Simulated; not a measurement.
All-electron atom: No5+ in [Hg] 5f12 6p5 (not the ground configuration). All-electron calculation, scalar-relativistic Kohn-Sham, LDA (Slater exchange, Perdew-Wang correlation), spin-polarised, spherical densities, finite nucleus; open shells are filled with parallel spins first (spin-orbit coupling, left out, can overturn this in heavy ions); Fermi nuclear charge, rms radius 5.9 fm (estimated from 0.836 A^(1/3) + 0.57 fm). Program: a radial shooting solver on a logarithmic mesh with Libxc functionals.

Normalised radial functions P(r) = r R(r), r in bohr:

```
   r/bohr * 5d down (the largest magnitude, 1.35, reaches the edge; | marks zero)
 0.001812                             *
 0.002417                             *
 0.003223                             *
 0.004334                             *
  0.00578                             *
 0.007709                             *
  0.01028                             *
  0.01382                             |*
  0.01844                             | *
  0.02459                             |  *
   0.0328                             |    *
  0.04375                             |       *
  0.05882                             |         *
  0.07845                             |          *
   0.1046                             |       *
   0.1395                            *|
   0.1876                 *           |
   0.2502             *               |
   0.3338                        *    |
   0.4452                             |             *
   0.5937                             |                          *
   0.7982                             |                        *
    1.065                             |             *
     1.42                             |    *
    1.894                             |*
    2.546                             *
    3.396                             *
     4.53                             *
```

5d down: eigenvalue -212.26 eV, 2 radial nodes at r = 0.136, 0.362 bohr, <r> = 0.712 bohr, 90 % of the charge inside 1.03 bohr.

The run behind this took 0.25 s of wall time on one thread (processor not recorded).
